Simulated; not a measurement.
`[SiH3]O[CH2][SnH3]` → `[CH2]` (triplet) + `[SiH3][O][SnH3]` at 298.15 K and 1 bar (formal loss of a carbene).

Gas-phase electronic energies from the program, PBE0-D4/def2-TZVP geometries. CBS: MP2 limit from def2 TZ/QZ plus the TZ coupled-cluster correction, frozen cores. This one scheme is used for every species. Triplets are unrestricted, without spin–orbit coupling. def2 core potentials past Kr. For Sn outer-core shells are correlated without core-valence functions, which leaves a few kJ/mol of doubt a bond. One conformer a species, not always the lowest.

| species | CCSD(T)/CBS energy (Eh) | H − E (kJ/mol) | S (J/(mol·K)) |
| --- | --- | --- | --- |
| `[SiH3]O[CH2][SnH3]` | -621.12734 | 225.2 | 386.5 |
| `[CH2]` (triplet) | -39.09499 | 55.4 | 195.3 |
| `[SiH3][O][SnH3]` | -581.91447 | 149.5 | 366.8 |

H − E and S are ideal-gas, rigid-rotor, harmonic terms from PBE0-D4/def2-TZVP, for one conformer and one mirror image of each species, with the whole ground term of open shells counted as degenerate. 1 Eh = 2625.50 kJ/mol, R = 8.31446 J/(mol·K).

**Question.** By hand: ΔE, ΔH, ΔS and ΔG.

**Answer.** ΔE = (-39.09499) + (-581.91447) − (-621.12734) = 0.11788 Eh = 309.5 kJ/mol. Δ(H − E) = 55.4 + 149.5 − 225.2 = -20.3, so ΔH = 289.2 kJ/mol. ΔS = 195.3 + 366.8 − 386.5 = 175.6 J/(mol·K). ΔG = 289.2 − 298.15 × (175.6)/1000 = 236.8 kJ/mol.

**Question.** By hand: the equilibrium constant, and the temperature at which ΔG would vanish if ΔH and ΔS stayed fixed.

**Answer.** log₁₀ K = −ΔG/(RT ln 10) = -41.5. ΔG = 0 at ΔH/ΔS = 1647 K.

The number of gas molecules changes by +1, which sets the sign of ΔS. A doubt of 5 kJ/mol in ΔE shifts log₁₀ K by 0.9 here. Other conformers and mirror images would add mixing entropy, several J/(mol·K) or more a flexible species. Modes under 60 cm⁻¹, often nearly free rotors, make the harmonic entropy too high. A triplet takes part, so the spin changes. These are equilibria of isolated gas molecules and say nothing of rates. Largest T1 diagnostic: 0.013 (customary marks: 0.02 for closed shells, 0.045 for open ones).

Wall times of runs on species here (3 to 12 atoms): PBE0-D4/def2-TZVP relaxation (3 runs), 2.4 to 53 s each; PBE0-D4/def2-TZVP vibrational analysis (3 runs), 1.9 s to 2.1 min each. They ran on 2 to 4 threads of AMD EPYC 7R13 or Intel Xeon Platinum 8488C (where recorded). Some hosts were shared, and the program was a development build.
